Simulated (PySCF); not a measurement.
PySCF input (TPSS/def2-TZVPD):

```python
from pyscf import gto, scf, dft

mol = gto.M(
    atom='''
    Si    0.02140107    1.02022011    0.84664514
    H    -0.40794717    1.93007904   -0.32552620
    Si    0.00549076   -0.85528764   -0.60906971
    H     0.94334175   -0.85267924   -1.79613590
    H    -1.29793525   -1.23844494   -1.27462855
    H     0.38605502   -2.14800945    0.07023460
    ''',
    basis='def2-tzvpd',
    charge=-1,
    spin=1,
    verbose=4,
)

mf = dft.UKS(mol, xc='tpss').density_fit(auxbasis='def2-universal-jkfit')
mf.grids.level = 3
mf.conv_tol = 1e-9
mf.max_cycle = 100
mf.max_memory = 1500
mf.kernel()
if not mf.converged:
    mf = mf.newton()
    mf.kernel(mf.make_rdm1())
for _ in range(2):
    mo, _, stable, _ = mf.stability(return_status=True)
    if stable:
        break
    mf.kernel(mf.make_rdm1(mo, mf.mo_occ))
mf.analyze()
```

Output:

```
PySCF version 2.14.0

[INPUT] verbose = 4
[INPUT] num. atoms = 6
[INPUT] num. electrons = 33
[INPUT] charge = -1
[INPUT] spin (= nelec alpha-beta = 2S) = 1
[INPUT] symmetry False subgroup None
[INPUT] Mole.unit = angstrom
[INPUT] Symbol           X                Y                Z      unit          X                Y                Z       unit  Magmom
[INPUT]  1 Si     0.021401070000   1.020220110000   0.846645140000 AA    0.040442161073   1.927936594674   1.599927439294 Bohr   0.0
[INPUT]  2 H     -0.407947170000   1.930079040000  -0.325526200000 AA   -0.770908424591   3.647320784363  -0.615155364370 Bohr   0.0
[INPUT]  3 Si     0.005490760000  -0.855287640000  -0.609069710000 AA    0.010376032616  -1.616259397326  -1.150974942668 Bohr   0.0
[INPUT]  4 H      0.943341750000  -0.852679240000  -1.796135900000 AA    1.782657549368  -1.611330235702  -3.394204933499 Bohr   0.0
[INPUT]  5 H     -1.297935250000  -1.238444940000  -1.274628550000 AA   -2.452742149919  -2.340321756953  -2.408698870051 Bohr   0.0
[INPUT]  6 H      0.386055020000  -2.148009450000   0.070234600000 AA    0.729538256813  -4.059149573478   0.132724158468 Bohr   0.0

nuclear repulsion = 73.5742530852303
number of shells = 50
number of NR pGTOs = 182
number of NR cGTOs = 122
basis = def2-tzvpd
ecp = {}

******** <class 'pyscf.df.df_jk.DFUKS'> ********
method = DFUKS
initial guess = minao
damping factor = 0
level_shift factor = 0
DIIS = <class 'pyscf.scf.diis.CDIIS'>
diis_start_cycle = 1
diis_space = 8
diis_damp = 0
SCF conv_tol = 1e-09
SCF conv_tol_grad = None
SCF max_cycles = 100
direct_scf = False
number electrons alpha = 17  beta = 16
XC library pyscf.dft.libxc version 7.1.2
    S. Lehtola, C. Steigemann, M. J. T. Oliveira, and M. A. L. Marques,  SoftwareX 7, 1–5 (2018)
XC functionals = tpss
    J. Tao, J. P. Perdew, V. N. Staroverov, and G. E. Scuseria,  Phys. Rev. Lett. 91, 146401 (2003)
    J. P. Perdew, J. Tao, V. N. Staroverov, and G. E. Scuseria,  J. Chem. Phys. 120, 6898 (2004)
    J. Tao, J. P. Perdew, V. N. Staroverov, and G. E. Scuseria,  Phys. Rev. Lett. 91, 146401 (2003)
    J. P. Perdew, J. Tao, V. N. Staroverov, and G. E. Scuseria,  J. Chem. Phys. 120, 6898 (2004)
radial grids:
    Treutler-Ahlrichs [JCP 102, 346 (1995); DOI:10.1063/1.469408] (M4) radial grids

becke partition: Becke, JCP 88, 2547 (1988); DOI:10.1063/1.454033
pruning grids: <function nwchem_prune>
grids dens level: 3
symmetrized grids: False
atomic radii adjust function: <function treutler_atomic_radii_adjust>
small_rho_cutoff = 0
Set gradient conv threshold to 3.16228e-05
tot grids = 77592
init E= -581.135715007123
  alpha nocc = 17  HOMO = -0.15919867323718  LUMO = -0.0396481342980284
  beta  nocc = 16  HOMO = -0.23152478621393  LUMO = -0.159198673237182

[...]
  beta  nocc = 16  HOMO = -0.00300908948799616  LUMO = 0.084169602871512
  HOMO = 0.0309670136792  LUMO = 0.0841696028715  gap/eV = 1.44772
Extra cycle  E= -581.437457885026  delta_E= -6.82e-12  |g|= 3.51e-06  |ddm|= 1.5e-05
converged SCF energy = -581.437457885026  <S^2> = 0.75819131  2S+1 = 2.0081746
uhf_internal: lowest eigs of H = [0.20389414 0.21536797 0.2180244 ]
<class 'pyscf.df.df_jk.DFUKS'> wavefunction is stable in the internal stability analysis
**** SCF Summaries ****
Total Energy =                        -581.437457885026333
Nuclear Repulsion Energy =              73.574253085230254
One-electron Energy =                 -957.937049952696498
Two-electron Energy =                  302.925338982439939
Two-electron Coulomb Energy =          346.422218095599362
DFT Exchange-Correlation Energy =      -43.496879113159395
HOMO-LUMO gap [eV] =                     1.447716191776534
**** MO energy ****
                             alpha | beta                alpha | beta
MO #1   energy= -65.4778102089492  | -65.4779157098463  occ= 1 | 1
MO #2   energy= -65.451375460297   | -65.4489662005427  occ= 1 | 1
MO #3   energy= -4.91419458963241  | -4.91424869882409  occ= 1 | 1
MO #4   energy= -4.88510850937803  | -4.88275813336022  occ= 1 | 1
MO #5   energy= -3.28871656219856  | -3.28879023060413  occ= 1 | 1
MO #6   energy= -3.28869001180611  | -3.2886892716452   occ= 1 | 1
MO #7   energy= -3.28639927164607  | -3.28654167361314  occ= 1 | 1
MO #8   energy= -3.26282744504266  | -3.25752427659283  occ= 1 | 1
MO #9   energy= -3.25893597480167  | -3.25558556613011  occ= 1 | 1
MO #10  energy= -3.25663589913179  | -3.25533088807237  occ= 1 | 1
MO #11  energy= -0.315816596119054 | -0.311820110712601 occ= 1 | 1
MO #12  energy= -0.229962986233508 | -0.21396237312578  occ= 1 | 1
MO #13  energy= -0.135037328879468 | -0.133700466884854 occ= 1 | 1
MO #14  energy= -0.134212277967583 | -0.130414849545713 occ= 1 | 1
MO #15  energy= -0.0695891094745136 | -0.0643180810677393 occ= 1 | 1
MO #16  energy= -0.0126265546940498 | -0.00300908948799616 occ= 1 | 1
MO #17  energy= 0.0309670136791613 | 0.084169602871512  occ= 1 | 0
MO #18  energy= 0.131371739752023  | 0.13383476959833   occ= 0 | 0
MO #19  energy= 0.144590167471401  | 0.148511485495479  occ= 0 | 0
MO #20  energy= 0.174751107916799  | 0.17674661881694   occ= 0 | 0
MO #21  energy= 0.175068784108147  | 0.182545323915482  occ= 0 | 0
MO #22  energy= 0.18143533027678   | 0.185180039212625  occ= 0 | 0
MO #23  energy= 0.199700362861258  | 0.200849301816116  occ= 0 | 0
MO #24  energy= 0.204551375251057  | 0.206940476394588  occ= 0 | 0
MO #25  energy= 0.205258810110086  | 0.207122439414554  occ= 0 | 0
MO #26  energy= 0.217771951878273  | 0.225144515217582  occ= 0 | 0
MO #27  energy= 0.219362193248518  | 0.229742394806376  occ= 0 | 0
MO #28  energy= 0.229725847912012  | 0.235826952504261  occ= 0 | 0
MO #29  energy= 0.246049211987995  | 0.248741979066478  occ= 0 | 0
MO #30  energy= 0.24985173602602   | 0.259205644013103  occ= 0 | 0
MO #31  energy= 0.256458669370644  | 0.262301426545452  occ= 0 | 0
MO #32  energy= 0.260481645526131  | 0.275058586854264  occ= 0 | 0
MO #33  energy= 0.300842134865359  | 0.30220589365778   occ= 0 | 0
MO #34  energy= 0.304175619912089  | 0.312045993024234  occ= 0 | 0
MO #35  energy= 0.314300850962705  | 0.316802828728199  occ= 0 | 0
MO #36  energy= 0.319357268437468  | 0.325355179617113  occ= 0 | 0
MO #37  energy= 0.362534428882066  | 0.367332995284435  occ= 0 | 0
MO #38  energy= 0.366210755734188  | 0.369803695938297  occ= 0 | 0
MO #39  energy= 0.366635570913706  | 0.370397455175245  occ= 0 | 0
MO #40  energy= 0.378625903335371  | 0.38309433406398   occ= 0 | 0
MO #41  energy= 0.38248936560999   | 0.387031842964735  occ= 0 | 0
MO #42  energy= 0.40130050074433   | 0.403564207295645  occ= 0 | 0
MO #43  energy= 0.405900571323231  | 0.41358184791131   occ= 0 | 0
MO #44  energy= 0.418519162064138  | 0.426283905509496  occ= 0 | 0
MO #45  energy= 0.442604784230002  | 0.44814576816991   occ= 0 | 0
MO #46  energy= 0.452774389131616  | 0.459226467960134  occ= 0 | 0
MO #47  energy= 0.456846826679608  | 0.470960267189168  occ= 0 | 0
MO #48  energy= 0.484924630740572  | 0.498958978695848  occ= 0 | 0
MO #49  energy= 0.498564514844447  | 0.507250097279091  occ= 0 | 0
MO #50  energy= 0.501697585752393  | 0.520652014835592  occ= 0 | 0
MO #51  energy= 0.517664118429996  | 0.530817924636657  occ= 0 | 0
MO #52  energy= 0.525888971233162  | 0.538368080982929  occ= 0 | 0
MO #53  energy= 0.53624930250572   | 0.541734210351544  occ= 0 | 0
MO #54  energy= 0.556779297854544  | 0.559140028645952  occ= 0 | 0
MO #55  energy= 0.561627392068343  | 0.565706598758432  occ= 0 | 0
MO #56  energy= 0.564167258046641  | 0.566269622139666  occ= 0 | 0
MO #57  energy= 0.598510006909725  | 0.605687946944244  occ= 0 | 0
MO #58  energy= 0.604203941037112  | 0.611350051208821  occ= 0 | 0
MO #59  energy= 0.611258238438668  | 0.618144355408137  occ= 0 | 0
MO #60  energy= 0.643947879100009  | 0.651272872170831  occ= 0 | 0
MO #61  energy= 0.646655915900839  | 0.658328369222251  occ= 0 | 0
MO #62  energy= 0.667073000788527  | 0.670568594363401  occ= 0 | 0
MO #63  energy= 0.71282524922478   | 0.722388587602497  occ= 0 | 0
MO #64  energy= 0.760810076343741  | 0.770860032887787  occ= 0 | 0
MO #65  energy= 0.813840574333593  | 0.820390909520892  occ= 0 | 0
MO #66  energy= 0.840594510771862  | 0.850328732692957  occ= 0 | 0
MO #67  energy= 0.85052866361381   | 0.857589939093698  occ= 0 | 0
MO #68  energy= 0.87610764014569   | 0.880227520436565  occ= 0 | 0
MO #69  energy= 1.11284095363308   | 1.13204438961533   occ= 0 | 0
MO #70  energy= 1.12940106298843   | 1.13876553009237   occ= 0 | 0
MO #71  energy= 1.13307248435918   | 1.14630707366059   occ= 0 | 0
MO #72  energy= 1.16341947741974   | 1.169036808212     occ= 0 | 0
MO #73  energy= 1.19154937449859   | 1.21055651277508   occ= 0 | 0
MO #74  energy= 1.20415024061041   | 1.22244957657621   occ= 0 | 0
MO #75  energy= 1.21228389176462   | 1.23908865378134   occ= 0 | 0
MO #76  energy= 1.24434438058703   | 1.25673264332111   occ= 0 | 0
MO #77  energy= 1.24580036953452   | 1.25895406503624   occ= 0 | 0
MO #78  energy= 1.27034649847728   | 1.28781449496057   occ= 0 | 0
MO #79  energy= 1.27602776349112   | 1.29504858266131   occ= 0 | 0
MO #80  energy= 1.29496437013196   | 1.3052871912877    occ= 0 | 0
MO #81  energy= 1.32029363760529   | 1.32911538254097   occ= 0 | 0
MO #82  energy= 1.32560448463976   | 1.33064573115893   occ= 0 | 0
MO #83  energy= 1.32998479830644   | 1.33632060523997   occ= 0 | 0
MO #84  energy= 1.33477592651827   | 1.35544886243977   occ= 0 | 0
MO #85  energy= 1.37330623536904   | 1.38397448265851   occ= 0 | 0
MO #86  energy= 1.398172747155     | 1.41300339584489   occ= 0 | 0
MO #87  energy= 1.4139354084848    | 1.42766145664029   occ= 0 | 0
MO #88  energy= 1.41695939443626   | 1.4295813406239    occ= 0 | 0
MO #89  energy= 1.48120663512012   | 1.49861732106276   occ= 0 | 0
MO #90  energy= 1.49846948151537   | 1.51761093521761   occ= 0 | 0
MO #91  energy= 1.55803651819689   | 1.56642348772674   occ= 0 | 0
MO #92  energy= 1.66339295137911   | 1.67636824326255   occ= 0 | 0
MO #93  energy= 1.69119347825463   | 1.69486363994279   occ= 0 | 0
MO #94  energy= 1.69177939976004   | 1.69637444189449   occ= 0 | 0
MO #95  energy= 1.77209624412146   | 1.79015878975567   occ= 0 | 0
MO #96  energy= 1.77753695690453   | 1.79245753550143   occ= 0 | 0
MO #97  energy= 1.85759922611772   | 1.87428132470359   occ= 0 | 0
MO #98  energy= 2.06655234144519   | 2.07355307999566   occ= 0 | 0
MO #99  energy= 2.08294744006417   | 2.09136719361833   occ= 0 | 0
MO #100 energy= 2.10680222294481   | 2.11429229223847   occ= 0 | 0
MO #101 energy= 2.10691431305814   | 2.11542371386105   occ= 0 | 0
MO #102 energy= 2.12971793934709   | 2.13533073270552   occ= 0 | 0
MO #103 energy= 2.16718623061961   | 2.17243963269738   occ= 0 | 0
MO #104 energy= 2.18699570821952   | 2.19523338060628   occ= 0 | 0
[...]
```
